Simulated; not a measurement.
Ionisation ladder of neptunium, from Np9+ to Np15+. Each ion is in the ground configuration listed by NIST, and IE = E(next ion) - E(this ion). All-electron calculation, scalar-relativistic Kohn-Sham, BLYP, spin-polarised, spherical densities, point nucleus; open shells are filled with parallel spins first (spin-orbit coupling, left out, can overturn this in heavy ions). Program: a radial shooting solver on a logarithmic mesh with Libxc functionals.

[
 {"species": "Np9+", "configuration": "[Hg] 5f1 6p3", "E (hartree)": "-28749.9474", "IE, Delta-SCF (eV)": "138.72", "IE, NIST (eV)": "136", "kind": "theory", "error (eV)": "+2.7"},
 {"species": "Np10+", "configuration": "[Hg] 5f1 6p2", "E (hartree)": "-28744.8495", "IE, Delta-SCF (eV)": "148.04", "IE, NIST (eV)": "151", "kind": "theory", "error (eV)": "-3.0"},
 {"species": "Np11+", "configuration": "[Hg] 6p2", "E (hartree)": "-28739.4091", "IE, Delta-SCF (eV)": "170.35", "IE, NIST (eV)": "179", "kind": "theory", "error (eV)": "-8.7"},
 {"species": "Np12+", "configuration": "[Hg] 6p1", "E (hartree)": "-28733.1490", "IE, Delta-SCF (eV)": "185.40", "IE, NIST (eV)": "196", "kind": "theory", "error (eV)": "-10.6"},
 {"species": "Np13+", "configuration": "[Hg]", "E (hartree)": "-28726.3357", "IE, Delta-SCF (eV)": "238.17", "IE, NIST (eV)": "233", "kind": "theory", "error (eV)": "+5.2"},
 {"species": "Np14+", "configuration": "[Xe] 4f14 5d10 6s1", "E (hartree)": "-28717.5829", "IE, Delta-SCF (eV)": "257.16", "IE, NIST (eV)": "252", "kind": "theory", "error (eV)": "+5.2"},
 {"species": "Np15+", "configuration": "[Xe] 4f14 5d10", "E (hartree)": "-28708.1326", "IE, Delta-SCF (eV)": "359.97", "IE, NIST (eV)": "355", "kind": "theory", "error (eV)": "+5.0"}
]

Reference values: NIST Atomic Spectra Database (exp. = measured, semi-emp. = semi-empirical, theory = theoretical value adopted there). The ionisation energy per charge of the ion left behind rises most, in proportion, at Np15+ ([Xe] 4f14 5d10), from 17.144 to 22.498 eV. Open shells are spherical and high-spin; term and fine-structure splittings are not resolved. Spin-orbit splitting is averaged out at the scalar-relativistic level.

Timing: 8 timed runs behind this took 0.41 to 5.9 s of wall time each (median 0.45 s), on one thread (processor not recorded).
